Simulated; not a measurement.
Values are calculated unless marked as measured or tabulated.
All-electron atom: Hs XIII in [Rn] 5f10 (the NIST ground configuration). Level of theory: Dirac Kohn-Sham, PBE, spin-unpolarised, spherical densities, finite nucleus; open shells fill j = l - 1/2 first; Fermi nuclear charge, rms radius 5.97 fm (estimated from 0.836 A^(1/3) + 0.57 fm) (a radial shooting solver on a logarithmic mesh with Libxc functionals).

Radial electron density D(r) = 4 pi r^2 rho(r):

```
   r/bohr * D(r) (the largest magnitude, 218, reaches the edge; | marks zero)
 0.001936 |                           *
 0.002236 |                              *
 0.002562 |                                 *
 0.002958 |                                     *
 0.003417 |                                        *
 0.003946 |                                          *
 0.004521 |                                            *
 0.005221 |                                              *
 0.006029 |                                               *
 0.006963 |                                              *
 0.008042 |                                             *
 0.009213 |                                            *
  0.01064 |                                          *
  0.01229 |                                        *
  0.01419 |                                       *
  0.01626 |                                        *
  0.01878 |                                          *
  0.02169 |                                              *
  0.02504 |                                                  *
  0.02892 |                                                     *
  0.03314 |                                                      *
  0.03827 |                                                    *
   0.0442 |                                                 *
  0.05104 |                                             *
  0.05848 |                                            *
  0.06753 |                                              *
  0.07799 |                                                   *
  0.09007 |                                                      *
    0.104 |                                                     *
   0.1192 |                                               *
   0.1376 |                                        *
    0.159 |                                    *
   0.1836 |                                      *
   0.2103 |                                         *
   0.2429 |                                         *
   0.2805 |                                  *
    0.324 |                         *
   0.3741 |                  *
   0.4286 |                *
    0.495 |                *
   0.5717 |               *
   0.6603 |            *
   0.7564 |         *
   0.8736 |       *
    1.009 |     *
    1.165 |   *
    1.346 | *
    1.542 |*
     1.78 *
    2.056 *
    2.375 *
    2.721 *
    3.142 *
```

D(r) has 5 maxima, at r = 0.00618, 0.0326, 0.0938, 0.224, 0.479 bohr, and minima at 0.0142, 0.0575, 0.163, 0.468 bohr, inside which lie 2.20, 10.62, 30.31, 65.00 electrons.

The run behind this took 0.25 s of wall time on one thread (processor not recorded).
